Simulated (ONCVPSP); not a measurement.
Building the ONCV potential for astatine (At) (PBEsol, scalar-relativistic).

Input for ONCVPSP 4.0.1:

```
# ATOM AND REFERENCE CONFIGURATION
# atsym  z   nc   nv     iexc    psfile
  At 85.00   10    5  -116133      upf
#
#   n    l    f
    1    0    2.00
    2    0    2.00
    2    1    6.00
    3    0    2.00
    3    1    6.00
    3    2   10.00
    4    0    2.00
    4    1    6.00
    4    2   10.00
    4    3   14.00
    5    0    2.00
    5    1    6.00
    5    2   10.00
    6    0    2.00
    6    1    5.00
#
# PSEUDOPOTENTIAL AND OPTIMIZATION
# lmax
    3
#
#   l,   rc,      ep,       ncon, nbas, qcut
    0    1.20    0.00    4    7   11.10
    1    1.55    0.00    4    8    8.50
    2    1.40    0.00    4    9   11.30
    3    1.50    0.38    4    7    7.30
#
# LOCAL POTENTIAL
# lloc, lpopt,  rc(5),   dvloc0
    4    4    1.05    0.00
#
# VANDERBILT-KLEINMAN-BYLANDER PROJECTORs
# l, nproj, debl
    0    3    0.70
    1    2    1.60
    2    3    3.00
    3    1    2.40
#
# MODEL CORE CHARGE
# icmod, fcfact, rcfact
    3    2.00    1.75
#
# LOG DERIVATIVE ANALYSIS
# epsh1, epsh2, depsh
   -8.00    5.00    0.04
#
# OUTPUT GRID
# rlmax, drl
    6.00    0.01
#
# TEST CONFIGURATIONS
# ncnf
    4
# nvcnf
#   n    l    f
    5
    5    0    2.00
    5    1    6.00
    5    2   10.00
    6    0    2.00
    6    1    4.00
#
    5
    5    0    2.00
    5    1    6.00
    5    2   10.00
    6    0    2.00
    6    1    3.00
#
    5
    5    0    2.00
    5    1    6.00
    5    2   10.00
    6    0    2.00
    6    1    2.00
#
    5
    5    0    2.00
    5    1    6.00
    5    2   10.00
    6    0    1.00
    6    1    5.00
#
```

Command:

```bash
oncvpsp.x < At.dat > At.out
```

Resulting log (shortened: citation, most of the input echo, consistency checks and plot data are left out):

```
ONCVPSP  (Optimized Norm-Conservinng Vanderbilt PSeudopotential)
scalar-relativistic version 4.0.1

#   n    l    f        energy (Ha)
    1    0    2.00    -3.5247221E+03
    2    0    2.00    -6.3900074E+02
    2    1    6.00    -5.4334148E+02
    3    0    2.00    -1.5590120E+02
    3    1    6.00    -1.2877427E+02
    3    2   10.00    -1.0241225E+02
    4    0    2.00    -3.6704663E+01
    4    1    6.00    -2.7823662E+01
    4    2   10.00    -1.7951530E+01
    4    3   14.00    -7.1486725E+00
    5    0    2.00    -6.8545961E+00
    5    1    6.00    -4.2915301E+00
    5    2   10.00    -1.4552240E+00
    6    0    2.00    -7.1423408E-01
    6    1    5.00    -2.4596091E-01

Reference configufation results
  iterations    25
  all-electron total energy (Ha)   -2.28619915D+04

Begin loop to  construct optimized pseudo wave functions
and semi-local pseudopoentials for all angular momenta

WARNING wellstate: negative energy specified for n= 7 l=  0
WARNING scattering state with energy  0.25000000
WARNING will be used for the first projector

   Wellstate for l =  0  n =  7
     eigenvalue =   0.2500
     asymptotic potential =   0.7500
     half-point radius =  5.3256

Calculating optimized projector #   1

 for l=   0

    Fraction of norm inside rc  0.938117
    Optimizing pswf for qcut=  11.08 a_B^-1,  ecut=  61.43 Ha
    Residual kinetic energy error=  2.25D-06 Ha

    Energy error per electron        Cutoff
         Ha          eV             Ha
         0.01000     0.27211       37.85
         0.00100     0.02721       45.91
         0.00010     0.00272       52.18
         0.00001     0.00027       57.76

Calculating optimized projector #   2

 for l=   0

    Fraction of norm inside rc  0.090580
    Optimizing pswf for qcut=  11.08 a_B^-1,  ecut=  61.43 Ha
    Residual kinetic energy error=  5.09D-06 Ha

    Energy error per electron        Cutoff
         Ha          eV             Ha
         0.01000     0.27211       36.22
         0.00100     0.02721       45.82
         0.00010     0.00272       53.26
         0.00001     0.00027       59.53

Calculating optimized projector #   3

 for l=   0

    Fraction of norm inside rc  0.026522
    Optimizing pswf for qcut=  11.08 a_B^-1,  ecut=  61.43 Ha
    Residual kinetic energy error=  1.91D-06 Ha

    Energy error per electron        Cutoff
         Ha          eV             Ha
         0.01000     0.27211       30.78
         0.00100     0.02721       42.00
         0.00010     0.00272       50.35
         0.00001     0.00027       57.19

Calculating optimized projector #   1

 for l=   1

    Fraction of norm inside rc  0.973308
    Optimizing pswf for qcut=   8.49 a_B^-1,  ecut=  36.03 Ha
    Residual kinetic energy error=  4.50D-07 Ha

    Energy error per electron        Cutoff
         Ha          eV             Ha
         0.01000     0.27211       17.80
         0.00100     0.02721       21.97
         0.00010     0.00272       25.25
         0.00001     0.00027       28.31

Calculating optimized projector #   2

 for l=   1

    Fraction of norm inside rc  0.093094
    Optimizing pswf for qcut=   8.49 a_B^-1,  ecut=  36.03 Ha
    Residual kinetic energy error=  7.35D-06 Ha

    Energy error per electron        Cutoff
         Ha          eV             Ha
         0.01000     0.27211       14.42
         0.00100     0.02721       18.44
         0.00010     0.00272       22.50
         0.00001     0.00027       34.70

   Wellstate for l =  2  n =  7
     eigenvalue =   1.5448
     asymptotic potential =   2.0448
     half-point radius =  4.0043

   Wellstate for l =  2  n =  8
     eigenvalue =   4.5448
     asymptotic potential =   5.0448
     half-point radius =  3.2418

Calculating optimized projector #   1

 for l=   2

    Fraction of norm inside rc  0.781990
    Optimizing pswf for qcut=  11.31 a_B^-1,  ecut=  63.93 Ha
    Residual kinetic energy error=  3.64D-08 Ha

    Energy error per electron        Cutoff
         Ha          eV             Ha
         0.01000     0.27211       24.50
         0.00100     0.02721       30.32
         0.00010     0.00272       34.92
         0.00001     0.00027       39.61

Calculating optimized projector #   2

 for l=   2

    Fraction of norm inside rc  0.050473
    Optimizing pswf for qcut=  11.31 a_B^-1,  ecut=  63.93 Ha
    Residual kinetic energy error=  7.53D-08 Ha

    Energy error per electron        Cutoff
         Ha          eV             Ha
         0.01000     0.27211       21.10
         0.00100     0.02721       27.41
         0.00010     0.00272       32.62
         0.00001     0.00027       40.04

Calculating optimized projector #   3

 for l=   2

    Fraction of norm inside rc  0.061041
    Optimizing pswf for qcut=  11.31 a_B^-1,  ecut=  63.93 Ha
    Residual kinetic energy error=  4.43D-07 Ha

    Energy error per electron        Cutoff
         Ha          eV             Ha
         0.01000     0.27211       24.08
         0.00100     0.02721       29.94
         0.00010     0.00272       35.12
         0.00001     0.00027       52.93

   Wellstate for l =  3  n =  5
     eigenvalue =   0.3800
     asymptotic potential =   0.8800
     half-point radius =  7.0234

Calculating optimized projector #   1

 for l=   3

    Fraction of norm inside rc  0.037680
    Optimizing pswf for qcut=   7.30 a_B^-1,  ecut=  26.67 Ha
    Residual kinetic energy error=  2.57D-04 Ha

    Energy error per electron        Cutoff
         Ha          eV             Ha
         0.01000     0.27211       14.41
         0.00100     0.02721       22.39
         0.00010     0.00272       39.66
         0.00001     0.00027       81.88

Construct Vanderbilt / Kleinmman-Bylander projectors

B matrix Hermiticity error, ll=   0
   1   2    2.0497E-03
   1   3   -1.2501E-03
   2   3    7.3041E-05

  Orthonormal projector coefficients  6.6263E+01  8.5470E+00  1.2298E+00

B matrix Hermiticity error, ll=   1
   1   2    8.3618E-04

  Orthonormal projector coefficients  6.9078E+00  1.7073E+00

B matrix Hermiticity error, ll=   2
   1   2   -4.8975E-04
   1   3    9.7790E-04
   2   3    2.0152E-04

  Orthonormal projector coefficients  6.0634E+00  1.8678E+00  1.9934E-01

Model core correction analysis
  based on d2Exc/dn_idn_j

d2excae - all-electron derivatives

   -3.158790D-02   -2.753869D-02   -1.837390D-02   -2.942225D-03
   -1.656479D-03
   -2.753874D-02   -2.694484D-02   -2.107569D-02   -3.869409D-03
   -1.739893D-03
   -1.837397D-02   -2.107572D-02   -2.136591D-02   -8.619075D-03
   -3.655053D-03
   -2.942229D-03   -3.869349D-03   -8.618833D-03   -2.137056D-02
   -1.592518D-02
   -1.656502D-03   -1.739900D-03   -3.655001D-03   -1.592510D-02
   -1.858094D-02

d2excps - pseudofunction derivatives with no core correction

   -4.482170D-02   -3.799201D-02   -2.381453D-02   -4.697762D-03
   -2.514898D-03
   -3.799236D-02   -3.411792D-02   -2.399147D-02   -5.513484D-03
   -2.501540D-03
   -2.381493D-02   -2.399157D-02   -2.341726D-02   -9.260247D-03
   -3.906779D-03
   -4.697877D-03   -5.513491D-03   -9.260004D-03   -2.160474D-02
   -1.606416D-02
   -2.514979D-03   -2.501584D-03   -3.906729D-03   -1.606409D-02
   -1.865180D-02

rms 2nd derivative error    4.651044E-03

rmatch, rhocmatch    0.6607   40.3879

Teter function model core charge with specified parameters

d2excps - pseudofunction derivatives with core correction

   -3.124893D-02   -2.685626D-02   -1.809290D-02   -3.315384D-03
   -1.688393D-03
   -2.685634D-02   -2.457951D-02   -1.901020D-02   -4.379276D-03
   -1.813719D-03
   -1.809296D-02   -1.901018D-02   -1.997256D-02   -8.774422D-03
   -3.662771D-03
   -3.315387D-03   -4.379222D-03   -8.774185D-03   -2.142870D-02
   -1.598405D-02
   -1.688408D-03   -1.813721D-03   -3.662722D-03   -1.598395D-02
   -1.859810D-02

rms 2nd derivative error    8.519034E-04

Pseudoatom total energy -265.856056

Diagnostic tests using Vanderbilt-Kleinman-Bylander pseudopotentials
  1 or more projectors used as specified by nproj input data

   l    rcore       rmatch      e in        delta e   norm test  slope test

   0   1.2017764   1.2382649  -6.8545961   0.0000851   1.0004116   1.0004084
   0   1.2017764   1.2382649  -0.7142341   0.0000481   1.0001420   1.0000934
   0   1.2017764   1.2382649   0.2500000   0.0002598   1.0006755   1.0006755

   1   1.5543071   1.6014993  -4.2915301   0.0000077   1.0003253   1.0003110
   1   1.5543071   1.6014993  -0.2459609   0.0000114   1.0000644   1.0000477

   2   1.4040131   1.4466420  -1.4552240   0.0000011   1.0002302   1.0002660
   2   1.4040131   1.4466420   1.5447760   0.0000692   1.0005621   1.0005621
   2   1.4040131   1.4466420   4.5447759   0.0002941   1.0005848   1.0005848

   3   1.5085056   1.5543071   0.3800000   0.0000340   1.0000066   1.0000066

 Testing for bound ghosts
   n   l    E NL Schr. Eq   E Basis Diag.   E Cutoff

   1   0       -6.854511       -6.854511    183.22
   2   0       -0.714186       -0.664582    183.22

   2   1       -4.291522       -4.291522    126.52
   3   1       -0.245950       -0.206984    126.52

   3   2       -1.455223       -1.455096    281.56

 Testing for highly-localized positive-energy ghosts
       l    <radius>/rc     E Basis Diag.   E Cutoff

       0        0.660989       48.182431    183.22  WARNING - GHOST(+)

Test configuration 0

   n   l     f        eae           eps        diff
   1   0  2.0000-3524.72213535
   2   0  2.0000 -639.00074439
   2   1  6.0000 -543.34148394
   3   0  2.0000 -155.90119761
   3   1  6.0000 -128.77426620
   3   2 10.0000 -102.41224829
   4   0  2.0000  -36.70466288
   4   1  6.0000  -27.82366219
   4   2 10.0000  -17.95153008
   4   3 14.0000   -7.14867247
   5   0  2.0000   -6.85459609   -6.85451102    8.51D-05
   5   1  6.0000   -4.29153009   -4.29152239    7.69D-06
   5   2 10.0000   -1.45522405   -1.45522298    1.07D-06
   6   0  2.0000   -0.71423408   -0.71418601    4.81D-05
   6   1  5.0000   -0.24596091   -0.24594955    1.14D-05

    Total energies and differences
      AE_ref= -2.28619915D+04  AE_tst= -2.28619915D+04  dif=  0.00D+00
      PS_ref= -2.65856056D+02  PS_tst= -2.65856056D+02  dif=  5.68D-14
      PSP excitation error= -5.68D-14

Test configuration 1

   n   l     f        eae           eps        diff
   1   0  2.0000-3525.05645504
   2   0  2.0000 -639.33403153
   2   1  6.0000 -543.67485545
   3   0  2.0000 -156.23406634
   3   1  6.0000 -129.10714042
   3   2 10.0000 -102.74510559
   4   0  2.0000  -37.03721858
   4   1  6.0000  -28.15617840
   4   2 10.0000  -18.28399340
   4   3 14.0000   -7.48107845
   5   0  2.0000   -7.18604563   -7.18622143   -1.76D-04
   5   1  6.0000   -4.62269898   -4.62293778   -2.39D-04
   5   2 10.0000   -1.78494002   -1.78489598    4.40D-05
   6   0  2.0000   -1.02701380   -1.02696322    5.06D-05
   6   1  4.0000   -0.53331150   -0.53330928    2.22D-06

    Total energies and differences
      AE_ref= -2.28619915D+04  AE_tst= -2.28616049D+04  dif=  3.87D-01
      PS_ref= -2.65856056D+02  PS_tst= -2.65469281D+02  dif=  3.87D-01
      PSP excitation error= -1.81D-04

Test configuration 2

   n   l     f        eae           eps        diff
   1   0  2.0000-3525.43579402
   2   0  2.0000 -639.71147259
   2   1  6.0000 -544.05244467
   3   0  2.0000 -156.61069991
   3   1  6.0000 -129.48378170
   3   2 10.0000 -103.12172521
   4   0  2.0000  -37.41321518
   4   1  6.0000  -28.53209197
   4   2 10.0000  -18.65980205
   4   3 14.0000   -7.85677438
   5   0  2.0000   -7.55980907   -7.56046359   -6.55D-04
   5   1  6.0000   -4.99584070   -4.99654492   -7.04D-04
   5   2 10.0000   -2.15533351   -2.15523432    9.92D-05
   6   0  2.0000   -1.37216931   -1.37213895    3.04D-05
   6   1  3.0000   -0.85022248   -0.85026090   -3.84D-05

    Total energies and differences
      AE_ref= -2.28619915D+04  AE_tst= -2.28609156D+04  dif=  1.08D+00
      PS_ref= -2.65856056D+02  PS_tst= -2.64779630D+02  dif=  1.08D+00
      PSP excitation error= -5.43D-04

Test configuration 3

   n   l     f        eae           eps        diff
   1   0  2.0000-3525.85280069
   2   0  2.0000 -640.12562685
   2   1  6.0000 -544.46681696
   3   0  2.0000 -157.02360211
   3   1  6.0000 -129.89669355
   3   2 10.0000 -103.53461309
   4   0  2.0000  -37.82510325
   4   1  6.0000  -28.94384619
   4   2 10.0000  -19.07139203
   4   3 14.0000   -8.26818877
   5   0  2.0000   -7.96817017   -7.96955986   -1.39D-03
   5   1  6.0000   -5.40317430   -5.40460474   -1.43D-03
   5   2 10.0000   -2.55847250   -2.55832403    1.48D-04
   6   0  2.0000   -1.74204261   -1.74207727   -3.47D-05
   6   1  2.0000   -1.18981852   -1.18995431   -1.36D-04

    Total energies and differences
      AE_ref= -2.28619915D+04  AE_tst= -2.28598978D+04  dif=  2.09D+00
      PS_ref= -2.65856056D+02  PS_tst= -2.63761199D+02  dif=  2.09D+00
      PSP excitation error= -1.14D-03

Test configuration 4

   n   l     f        eae           eps        diff
   1   0  2.0000-3525.12249787
   2   0  2.0000 -639.39898697
   2   1  6.0000 -543.73963995
   3   0  2.0000 -156.29959315
   3   1  6.0000 -129.17263863
   3   2 10.0000 -102.81053181
   4   0  2.0000  -37.10280582
   4   1  6.0000  -28.22168285
   4   2 10.0000  -18.34939678
   4   3 14.0000   -7.54644457
   5   0  2.0000   -7.25020038   -7.24992333    2.77D-04
   5   1  6.0000   -4.68590782   -4.68578195    1.26D-04
   5   2 10.0000   -1.84366109   -1.84351790    1.43D-04
   6   0  1.0000   -1.06386965   -1.06385173    1.79D-05
   6   1  5.0000   -0.55960758   -0.55958846    1.91D-05

    Total energies and differences
      AE_ref= -2.28619915D+04  AE_tst= -2.28611060D+04  dif=  8.86D-01
      PS_ref= -2.65856056D+02  PS_tst= -2.64970286D+02  dif=  8.86D-01
      PSP excitation error= -2.38D-04
```

The run took about 7.8 s on one core of a shared server CPU.
